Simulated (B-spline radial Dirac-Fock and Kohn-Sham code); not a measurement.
Elastic and transport cross sections of curium for positrons

These are calculated numbers from a radial finite-basis atomic code; the model is relativistic (Dirac) partial waves in the static field of the Dirac-Fock atom, without polarisation or absorption potentials. Below a few hundred eV the neglected polarisation potential matters, most of all at small angles. σ_tr1 and σ_tr2 weight the cross section with 1 − P₁ and 1 − P₂ of cos θ; "backward" is the share scattered beyond 90°.

```csv
energy (eV),σ (a₀²),σ_tr1 (a₀²),σ_tr2 (a₀²),σ/σ_tr1,backward (%)
138,28.8,4.79,8.17,6.01,4.8
229,?,?,?,?,?
317,20.9,2.66,4.66,7.87,3.5
363,19.8,2.40,4.24,8.25,3.3
488,17.6,1.91,3.42,9.18,2.9
826,14.1,1.25,2.29,11.3,2.2
1220,11.8,0.890,1.67,13.3,1.8
5210,5.92,0.212,0.431,28.0,0.70
6020,5.50,0.181,0.371,30.3,0.63
6120,5.45,0.178,0.365,30.6,0.62
17300,3.07,0.0525,0.115,58.6,0.26
18900,2.92,0.0469,0.103,62.3,0.24
23000,2.60,0.0364,0.0814,71.5,0.20
64500,1.41,0.00877,0.0210,161,0.065
90500,1.16,0.00534,0.0131,217,0.043
96100,1.12,0.00489,0.0120,229,0.040
```

Task: Fill in the row for 229 eV.

Result: σ = 23.8 a₀², σ_tr1 = 3.37 a₀², σ_tr2 = 5.84 a₀², σ/σ_tr1 = 7.05, backward 4.0 %. The ratio σ/σ_tr1 is roughly the number of elastic collisions that randomise the direction.
